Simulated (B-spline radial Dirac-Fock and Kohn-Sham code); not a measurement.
X-ray form factors of polonium in several charge states

Calculated with an atomic code on a B-spline grid, using relativistic Hartree-Fock (Dirac-Fock) wave functions, averaged over the configuration.

Configurations: Po⁷²⁺ [Ne] 3s2; Po⁷⁴⁺ [He] 2s2 2p6; Po⁷⁵⁺ [He] 2s2 2p5; Po⁷⁷⁺ [He] 2s2 2p3; Po⁷⁹⁺ [He] 2s2 2p1; Po⁸²⁺ 1s2. The first column is f₀ of Po⁷²⁺, the others are differences from it.

```csv
s (Å⁻¹),Po⁷²⁺,Δ Po⁷⁴⁺,Δ Po⁷⁵⁺,Δ Po⁷⁷⁺,Δ Po⁷⁹⁺,Δ Po⁸²⁺
0,12.000,-2.000,-3.000,-5.000,-7.000,-10.000
0.1,11.993,-1.996,-2.996,-4.995,-6.994,-9.993
0.2,11.973,-1.984,-2.983,-4.980,-6.978,-9.974
0.3,11.940,-1.964,-2.961,-4.955,-6.950,-9.941
0.4,11.895,-1.936,-2.931,-4.921,-6.911,-9.895
0.5,11.836,-1.901,-2.893,-4.877,-6.862,-9.838
0.7,11.684,-1.809,-2.794,-4.763,-6.733,-9.686
0.9,11.487,-1.694,-2.668,-4.617,-6.569,-9.491
1.1,11.252,-1.558,-2.519,-4.445,-6.373,-9.258
1.4,10.839,-1.329,-2.267,-4.148,-6.033,-8.849
```
